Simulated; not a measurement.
Isolated molecules relaxed with PBE0-D4/def2-TZVP; ΔE leaves out vibrations. CBS: MP2 limit from def2 TZ/QZ plus the TZ coupled-cluster correction, frozen cores. This one scheme is used for every species, atoms too. DFT in def2-TZVPP. B3LYP here is the variant with VWN-RPA as its local correlation; programs differ in this. Open shells (•) are unrestricted, without spin–orbit coupling. Spin–orbit coupling would lower the free atoms: a little for Al, C. One conformer a species, not always the lowest.

`CC[N](C)[AlH2]` → Al• + 3 C• + 10 H• + N•  (atomization)

```json
{"level": "LDA (SPW92)", "ΔE (kJ/mol)": "6099.9", "difference from CCSD(T)/CBS": "703.9"}
{"level": "PBE-D4", "ΔE (kJ/mol)": "5466.5", "difference from CCSD(T)/CBS": "70.5"}
{"level": "B3LYP-D4", "ΔE (kJ/mol)": "5409.3", "difference from CCSD(T)/CBS": "13.3"}
{"level": "r2SCAN0-D4", "ΔE (kJ/mol)": "5340.7", "difference from CCSD(T)/CBS": "-55.3"}
{"level": "BHLYP-D4", "ΔE (kJ/mol)": "5287.7", "difference from CCSD(T)/CBS": "-108.3"}
{"level": "PBE-QIDH", "ΔE (kJ/mol)": "5361.0", "difference from CCSD(T)/CBS": "-35.0"}
{"level": "revPBE", "ΔE (kJ/mol)": "5262.2", "difference from CCSD(T)/CBS": "-133.8"}
{"level": "BLYP", "ΔE (kJ/mol)": "5316.3", "difference from CCSD(T)/CBS": "-79.7"}
{"level": "r2SCAN0", "ΔE (kJ/mol)": "5331.9", "difference from CCSD(T)/CBS": "-64.1"}
{"level": "BHLYP", "ΔE (kJ/mol)": "5253.2", "difference from CCSD(T)/CBS": "-142.8"}
{"level": "CAM-B3LYP", "ΔE (kJ/mol)": "5406.8", "difference from CCSD(T)/CBS": "10.8"}
{"level": "LC-ωPBE", "ΔE (kJ/mol)": "5379.0", "difference from CCSD(T)/CBS": "-17.0"}
{"level": "CCSD/def2-SVP", "ΔE (kJ/mol)": "5110.4", "difference from CCSD(T)/CBS": "-285.6"}
{"level": "CCSD(T)/def2-SVP", "ΔE (kJ/mol)": "5155.3", "difference from CCSD(T)/CBS": "-240.7"}
{"level": "MP2/def2-QZVPP", "ΔE (kJ/mol)": "5378.7", "difference from CCSD(T)/CBS": "-17.3"}
{"level": "HF/CBS(def2)", "ΔE (kJ/mol)": "3998.8", "difference from CCSD(T)/CBS": "-1397.2"}
{"level": "CCSD(T)/CBS", "ΔE (kJ/mol)": "5396.0", "difference from CCSD(T)/CBS": "0"}
```

Largest T1 diagnostic among the species: 0.018.

Leaving LDA and LC-ωPBE aside and taking each functional with its dispersion term where it has one, the values spread over 178.8 kJ/mol, from BHLYP-D4 to PBE-D4. LDA lies +663.1 kJ/mol from PBE without D4, its usual overbinding. At CCSD(T), def2-SVP lies −240.7 kJ/mol from the extrapolated value and def2-TZVPP −126.0 kJ/mol: correlation converges slowly with the basis, and small sets miss more of it in the bonded molecule than in its fragments. From BLYP to BHLYP (50 % exact exchange), in def2-TZVPP and without D4, ΔE moves by −63.0 kJ/mol: exact exchange takes away binding that semilocal exchange gives to molecules.

For atomizations the MP2-based limit and the directly extrapolated one differ by several kJ/mol either way, and by 10 to 25 for some Ge, Se and Sn compounds, so smaller differences from it don't rank the levels.

Wall times of runs on species here (15 atoms): PBE-D4/def2-TZVPP single point, 2.3 s; PBE0-D4/def2-TZVPP single point, 2.8 s; B3LYP-D4/def2-TZVPP single point, 4.6 s; CCSD(T)/def2-SVP single point, 6 s; PBE0-D4/def2-TZVP relaxation, 28 s; CCSD(T)/def2-TZVPP single point, 8.3 min. They ran on 4 threads (processor not recorded). The program was a development build.
